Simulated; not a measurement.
Reactions of `C[SiH](F)[SiH2]Cl`.

Gas-phase electronic energies from the program, PBE0-D4/def2-TZVP geometries. CCSD(T)/CBS is the MP2 limit (def2-TZVPP, def2-QZVPP) plus CCSD(T) − MP2 in def2-TZVPP, frozen cores. This one scheme is used for every species. Functionals use def2-TZVPP. For Ge outer-core shells are correlated without core-valence functions, which leaves a few kJ/mol of doubt a bond. Scalar relativity is left out up to krypton. Each species was taken in one conformer, which may not be the lowest.

| reaction | ωB97X-V (eV) | CCSD/CBS(def2) (eV) | HF/CBS(def2) (eV) | B2PLYP (eV) | CCSD(T)/CBS(def2) (eV) |
| --- | --- | --- | --- | --- | --- |
| `C[SiH](F)[SiH2]Cl` + `N=C=O` → `O=C=N[SiH2]Cl` + `C[SiH2]F` | -1.05 | -1.12 | -1.39 | -1.15 | -1.08 |
| `C[SiH](F)[SiH2]Cl` + `[SiH3][GeH]1[CH2][O]1` → `Cl[SiH2][GeH]1[CH2][O]1` + `C[SiH](F)[SiH3]` | 0.05 | 0.05 | 0.07 | 0.04 | 0.04 |
| `C[SiH](F)[SiH2]Cl` + `CC(F)CF` → `C[SiH](F)[SiH2]F` + `CC(Cl)CF` | -0.40 | -0.49 | -0.42 | -0.47 | -0.50 |
| `C[SiH](F)[SiH2]Cl` + H₂ → `C[SiH](F)[SiH3]` + HCl | 0.73 | 0.72 | 0.62 | 0.71 | 0.75 |
| `C[SiH](F)[SiH2]Cl` + `S[S][GeH3]` → `C[SiH](F)S` + `Cl[SiH2][S][GeH3]` | -1.86 | -1.93 | -1.94 | -1.88 | -1.93 |
| `C[SiH](F)[SiH2]Cl` + `C[SiH2]OB[SiH3]` → `C[SiH](F)B[SiH3]` + `C[SiH2]O[SiH2]Cl` | 0.23 | 0.16 | 0.06 | 0.24 | 0.19 |
| `C[SiH](F)[SiH2]Cl` + `FCN[SiH2][SiH3]` → `[SiH3][SiH2]N[SiH2]Cl` + `C[SiH](F)CF` | -0.96 | -1.07 | -1.08 | -1.01 | -1.05 |
| `C[SiH](F)[SiH2]Cl` + `[NH2][Al]([SH])[Cl]` → `C[SiH](F)[SiH2]N` + `[SH][Al]([Cl])[Cl]` | -0.11 | -0.12 | -0.14 | -0.11 | -0.12 |
| `C[SiH](F)[SiH2]Cl` + `O[SiH](O)S[SiH3]` → `O[SiH](O)S[SiH2]Cl` + `C[SiH](F)[SiH3]` | -0.08 | -0.08 | -0.04 | -0.08 | -0.09 |
| `C[SiH](F)[SiH2]Cl` + `C=C(O)S` → `C[SiH](F)[SiH2]O` + `C=C(S)Cl` | 0.25 | 0.18 | 0.24 | 0.18 | 0.17 |

Largest T1 diagnostic: 0.018, for `N=C=O`.

Wall-clock times of runs on species here (2 to 14 atoms): PBE0-D4/def2-TZVPP single point (29 runs), 0.05 to 15 s each on 2 to 4 threads; PBE0-D4/def2-TZVP vibrational analysis (25 runs), 0.15 s to 11 min each on 2 to 4 threads, plus one NVIDIA H100 GPU for one of the runs. They ran on various AMD EPYC, Arm Neoverse and Intel Xeon processors (where recorded). Some hosts and some GPUs were shared, and the program was a development build.
